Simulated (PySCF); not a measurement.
## BrOF3, singlet: data card

All numbers come from PBE in PySCF with Br def2-SVP, O def2-SVP, F def2-SVP; no relativity; density-fitted integrals.

The structure is a minimum.

Z-matrix (Å, degrees; charge 0 multiplicity 1):
```
Br
O  1 1.6062
F  1 1.8528 2 96.01
F  1 1.8528 2 96.01 3 176.19
F  1 1.8152 2 107.66 3 88.10
```

```
Point group                                                                   : Cs
Bond lengths                                                                  : Br–F 1.815 Å, Br–F 1.853 Å (×2), Br–O 1.606 Å
Bond angles                                                                   : F–Br–F 86.4° (×2), F–Br–F 167.4°, F–Br–O 96.0° (×2), F–Br–O 107.7°
Lowest empty level                                                            : -5.02 eV
Principal polarisabilities                                                    : 20.4, 30.8, 37.2 bohr³
Heat capacity Cp at 298.15 K                                                  : 84.8 J/(mol K)
Zero-point energy                                                             : 24.0 kJ/mol
Highest occupied level                                                        : -8.60 eV
Rotational symmetry number                                                    : 1
Dipole moment                                                                 : 1.79 D
Enthalpy at 298.15 K above 0 K                                                : 17.63 kJ/mol
Principal quadrupole moments (Buckingham, traceless) about the centre of mass : -6.42, 1.08, 5.35 D Å
Rotational constants                                                          : 0.174, 0.1074, 0.08528 cm⁻¹
Entropy at 298.15 K and 1 bar                                                 : 324.6 J/(mol K)
Atomisation energy without zero-point energy                                  : 1006 kJ/mol
```

Harmonic modes (masses in u: Br 78.918, O 15.995, F 18.998):
```json
{"symmetry": "a'", "ω (cm⁻¹)": "161", "IR (km/mol)": "1.5"}
{"symmetry": "a'", "ω (cm⁻¹)": "212", "IR (km/mol)": "9.4"}
{"symmetry": "a''", "ω (cm⁻¹)": "283", "IR (km/mol)": "0.9"}
{"symmetry": "a'", "ω (cm⁻¹)": "316", "IR (km/mol)": "23.0"}
{"symmetry": "a''", "ω (cm⁻¹)": "366", "IR (km/mol)": "5.0"}
{"symmetry": "a'", "ω (cm⁻¹)": "504", "IR (km/mol)": "7.1"}
{"symmetry": "a'", "ω (cm⁻¹)": "578", "IR (km/mol)": "66.3"}
{"symmetry": "a''", "ω (cm⁻¹)": "623", "IR (km/mol)": "242"}
{"symmetry": "a'", "ω (cm⁻¹)": "964", "IR (km/mol)": "41.9"}
```

Charges (e):
```tsv
atom	Mulliken	Löwdin	polar tensor	Mayer order to Br1
Br1	1.28	1.22	2.01	–
O2	-0.33	-0.35	-0.41	1.70
F3,4	-0.34	-0.32	-0.57	0.78
F5	-0.27	-0.25	-0.47	0.80
```

Mulliken populations on Br1: s 7.89, p 15.26, d 10.57.

Outer orbital energies (eV). occupied: -10.73, -10.26, -10.09, -9.67, -9.31, -9.28, -8.65, -8.60; empty: -5.02, -2.76, -2.56, 6.40.

Counting electrons, bromine keeps 2 of its valence electrons outside its bonds, so the VSEPR class is AX4E1 and the expected shape is see-saw; with unlike ligands the computed point group is Cs.

Only a few start shapes were tried, so a lower isomer may exist.

The final relaxation and frequency run took about 2.3 core-minutes on a shared host.
